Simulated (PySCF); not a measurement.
A core-ionisation job, as run on Ga(NMe2Et)H3, `[H][Ga]([H])([H])<-[N](C)(C)CC`.

Method: delta-SCF UKS SCAN, pcX-2 on the ionised atom, pcseg-1 elsewhere, spin-free X2C (PySCF).

Input of the driver that calls PySCF (job settings, then Cartesian coordinates in Å):

```
{"job": {"kind": "xps", "metal_2p": true}, "charge": 0, "multiplicity": 1}
Ga     0.4640    -0.0813    -2.0128
N      0.4024    -0.0653     0.1468
C      1.4590    -0.9789     0.5885
C      0.6936     1.2932     0.6084
C     -0.8951    -0.5604     0.6507
C     -2.1049     0.2496     0.2355
H      1.4950    -1.0343     1.6920
H      2.4290    -0.6333     0.2093
H      1.2678    -1.9833     0.1854
H     -0.0589     1.9934     0.2264
H      0.7094     1.3412     1.7129
H      1.6737     1.6022     0.2203
H     -0.9978    -1.5900     0.2755
H     -0.8363    -0.6204     1.7558
H     -3.0105    -0.2452     0.6151
H     -2.1860     0.3194    -0.8586
H     -2.0930     1.2696     0.6460
H      2.0354     0.0558    -2.1824
H     -0.4044     1.1946    -2.3679
H     -0.1800    -1.5125    -2.2478
```

The driver printed:

```
ground state, core basis on atom 1 (N), 198 functions
  cycle   1  E = -2155.19615462  |g| = 4.39e-01
  cycle   2  E = -2155.18787270  |g| = 4.75e-01
  cycle   3  E = -2155.25049197  |g| = 5.59e-02
  cycle   4  E = -2155.25130279  |g| = 1.97e-02
  cycle   5  E = -2155.25138057  |g| = 9.22e-03
  cycle   6  E = -2155.25139947  |g| = 2.90e-03
  cycle   7  E = -2155.25139752  |g| = 1.10e-03
  cycle   8  E = -2155.25139825  |g| = 2.02e-04
  E(ground) = -2155.51977180 Eh
hole in N 1s of atom 1
  cycle   1  E = -2139.60281311  |g| = 1.88e+00
  cycle   2  E = -2138.35477387  |g| = 2.44e+00
  cycle   3  E = -2140.23778246  |g| = 4.85e-01
  cycle   4  E = -2140.31857274  |g| = 1.49e-01
  cycle   5  E = -2140.32841526  |g| = 5.01e-02
  cycle   6  E = -2140.32957215  |g| = 8.35e-03
  cycle   7  E = -2140.32960858  |g| = 3.42e-03
  cycle   8  E = -2140.32961254  |g| = 1.15e-03
  cycle   9  E = -2140.32961413  |g| = 4.67e-04
  E(ion) = -2140.59680908 Eh   <S^2> = 0.7673   hole on atom = 1.000   binding energy = 406.074 eV
ground state, core basis on atom 2 (C), 198 functions
  cycle   1  E = -2155.24003200  |g| = 5.59e-02
  cycle   2  E = -2155.24002736  |g| = 1.01e-02
  cycle   3  E = -2155.24001150  |g| = 1.28e-02
  cycle   4  E = -2155.24005106  |g| = 8.99e-04
  cycle   5  E = -2155.24005313  |g| = 3.64e-04
  E(ground) = -2155.50989504 Eh
hole in C 1s of atom 2
  cycle   1  E = -2143.95273623  |g| = 1.51e+00
  cycle   2  E = -2141.04888560  |g| = 2.49e+00
  cycle   3  E = -2144.17120771  |g| = 7.90e-01
  cycle   4  E = -2144.43911935  |g| = 4.27e-01
  cycle   5  E = -2144.50537657  |g| = 1.41e-01
  cycle   6  E = -2144.51340162  |g| = 3.75e-02
  cycle   7  E = -2144.51414415  |g| = 8.51e-03
  cycle   8  E = -2144.51418660  |g| = 4.78e-03
  cycle   9  E = -2144.51420048  |g| = 1.91e-03
  cycle  10  E = -2144.51420639  |g| = 8.48e-04
  cycle  11  E = -2144.51420680  |g| = 2.96e-04
  E(ion) = -2144.78285949 Eh   <S^2> = 0.7715   hole on atom = 1.000   binding energy = 291.898 eV
ground state, core basis on atom 4 (C), 198 functions
  cycle   1  E = -2155.24095576  |g| = 5.81e-02
  cycle   2  E = -2155.24091355  |g| = 2.22e-02
  cycle   3  E = -2155.24093207  |g| = 2.05e-02
  cycle   4  E = -2155.24103551  |g| = 2.82e-03
  cycle   5  E = -2155.24103904  |g| = 6.85e-04
  cycle   6  E = -2155.24103796  |g| = 1.24e-04
  E(ground) = -2155.51081631 Eh
hole in C 1s of atom 4
  cycle   1  E = -2143.94639087  |g| = 1.51e+00
  cycle   2  E = -2140.90725341  |g| = 2.63e+00
  cycle   3  E = -2144.22239693  |g| = 7.32e-01
  cycle   4  E = -2144.43325479  |g| = 4.46e-01
  cycle   5  E = -2144.50664364  |g| = 1.35e-01
  cycle   6  E = -2144.51413975  |g| = 3.26e-02
  cycle   7  E = -2144.51470001  |g| = 7.23e-03
  cycle   8  E = -2144.51473670  |g| = 3.35e-03
  cycle   9  E = -2144.51474355  |g| = 1.80e-03
  cycle  10  E = -2144.51474737  |g| = 7.64e-04
  cycle  11  E = -2144.51474859  |g| = 2.63e-04
  E(ion) = -2144.78307591 Eh   <S^2> = 0.7723   hole on atom = 1.000   binding energy = 291.917 eV
ground state, core basis on atom 5 (C), 198 functions
  cycle   1  E = -2155.24036879  |g| = 5.88e-02
  cycle   2  E = -2155.24030985  |g| = 2.59e-02
  cycle   3  E = -2155.24036473  |g| = 2.07e-02
  cycle   4  E = -2155.24046901  |g| = 1.06e-03
  cycle   5  E = -2155.24046973  |g| = 3.40e-04
  E(ground) = -2155.51013425 Eh
hole in C 1s of atom 5
  cycle   1  E = -2143.99029923  |g| = 1.50e+00
  cycle   2  E = -2143.17543081  |g| = 1.87e+00
  cycle   3  E = -2144.49734639  |g| = 3.32e-01
  cycle   4  E = -2144.54096143  |g| = 1.32e-01
  cycle   5  E = -2144.54801033  |g| = 6.48e-02
  cycle   6  E = -2144.54975957  |g| = 1.80e-02
  cycle   7  E = -2144.54989446  |g| = 7.46e-03
  cycle   8  E = -2144.54992340  |g| = 2.25e-03
  cycle   9  E = -2144.54992526  |g| = 8.93e-04
  cycle  10  E = -2144.54992807  |g| = 3.95e-04
  E(ion) = -2144.81842794 Eh   <S^2> = 0.7674   hole on atom = 1.000   binding energy = 290.936 eV
```

Atoms in this output count from 0. The cycles run on a coarser grid; E(ground) and E(ion) are re-evaluated on a finer one, so they differ from the last cycles. The run used up to 198 basis functions and 65 SCF iterations in all.

Binding energies (atoms from 0): N1s of atom 1 406.07 eV; C1s of atom 2 291.90 eV; C1s of atom 4 291.92 eV; C1s of atom 5 290.94 eV.

One conformer (not necessarily the lowest) at the PBE0-D3(BJ)/def2-SVP geometry, without solvent, vibrations or thermal averaging.

The PySCF run behind this (20 atoms in its input) took 3 min of wall time on one thread of Intel Xeon at 2.5 GHz, with a peak memory of 0.83 GiB. The host was shared, so the time is rough.
